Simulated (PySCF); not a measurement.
## Input and output

[Ce(mal)]3+ (singlet). PySCF 2.14.0, RKS PBE0, Ce lcecp-2-SVP with ECP46, O def2-SVP, C def2-SVP, H def2-SVP; non-relativistic Hamiltonian with scalar-relativistic core potentials where named; density fitting; no spin-orbit coupling. The geometry is an unrelaxed template.

```python
mol = gto.M(atom='''
Ce     0.00000     0.00000     0.00000
O      1.40000     0.00000     1.95860
O     -1.40000     0.00000     1.95860
C      1.24000     0.00000     3.21860
C     -1.24000     0.00000     3.21860
C      0.00000     0.00000     3.87860
H      2.17000     0.00000     3.81860
H     -2.17000     0.00000     3.81860
H      0.00000     0.00000     4.95860''',
    basis={'Ce': 'lcecp-2-SVP', 'O': 'def2-SVP', 'C': 'def2-SVP', 'H': 'def2-SVP'},
    ecp={'Ce': 'lcecp-2-SVP'},
    charge=3, spin=0)
mf = dft.RKS(mol, xc='PBE0')
mf.grids.atom_grid = (50, 194)  # f atoms: unpruned, at least (60, 302)
mf = mf.density_fit()  # fitting sets: Ce AutoAux, O def2-universal-JKFIT, C def2-universal-JKFIT, H def2-universal-JKFIT
mf.conv_tol = 1e-08; mf.max_cycle = 55
mf.kernel(dm0)  # dm0: free metal ions and neutral atoms
```

Run from Python with OMP_NUM_THREADS=2; the lines above give its settings. Where DIIS fails, smearing, a level shift and second-order steps follow.
It took 4.5 s on 2 threads of Arm Neoverse V1 (shared host), peak memory 0.67 GiB.

The large-core potential holds the 4f shell empty. The gap is small, and the closed shell wasn't tested for a lower spin-broken solution.

What are the Mulliken charges and spins?


```csv
atom,charge (e),spin (e)
Ce1,2.401,0.000
O2,-0.353,0.000
O3,-0.353,0.000
C4,0.327,0.000
C5,0.327,0.000
C6,-0.020,0.000
H7,0.231,0.000
H8,0.231,0.000
H9,0.211,0.000
```
